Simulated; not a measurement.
All-electron atom: Pd in [Kr] 4d10.

Calculated with a radial shooting solver on a logarithmic mesh with Libxc functionals: Dirac Kohn-Sham, BLYP, spin-unpolarised, spherical densities, finite nucleus; Fermi nuclear charge, rms radius 4.5318 fm.

Energy parts (hartree):
| part | energy |
|---|---|
| total | -5047.41310 |
| kinetic | 5272.05841 |
| electron-nucleus | -12234.08043 |
| Hartree | 2059.40638 |
| exchange-correlation | -144.79746 |

Orbitals (lengths in bohr, moments of r in powers of bohr; r(max) is where P^2 peaks):
orbital  occ.  eigenvalue (hartree)   r(max)      <r^4>
1s1/2       2             -887.7114  0.02065  4.882e-06
2s1/2       2             -129.5775   0.1169  0.0008735
2p1/2       2             -120.2071  0.09049  0.0005708
2p3/2       4             -114.3460  0.09466  0.0006540
3s1/2       2             -23.35254   0.3420    0.04168
3p1/2       2             -19.65365   0.3285    0.04160
3p3/2       4             -18.63230   0.3383    0.04642
3d3/2       4             -12.07770   0.2806    0.04307
3d5/2       6             -11.87402   0.2834    0.04460
4s1/2       2              -3.13446   0.8511      1.567
4p1/2       2              -1.99287   0.8926      2.307
4p3/2       4              -1.82904   0.9178      2.630
4d3/2       4              -0.15783    1.091      26.99
4d5/2       6              -0.14183    1.104      30.90

The highest occupied level is 4d5/2 at -3.859 eV. For comparison, the ionisation energy in NIST's Atomic Spectra Database is 8.337 eV (measured). In exact Kohn-Sham theory the highest level is minus the ionisation energy, but local and semilocal functionals leave it too shallow, through self-interaction and a potential that decays too fast; potentials with the right tail come closer. Summed over all electrons, <r^2> = 45.53 bohr^2, which gives a Langevin (diamagnetic) susceptibility term of -36.1 x 10^-6 cm^3/mol. The electron density at the nucleus is 1.328e+05 e/bohr^3.

Cost: the run behind this took 0.17 s of wall time on one thread (processor not recorded).
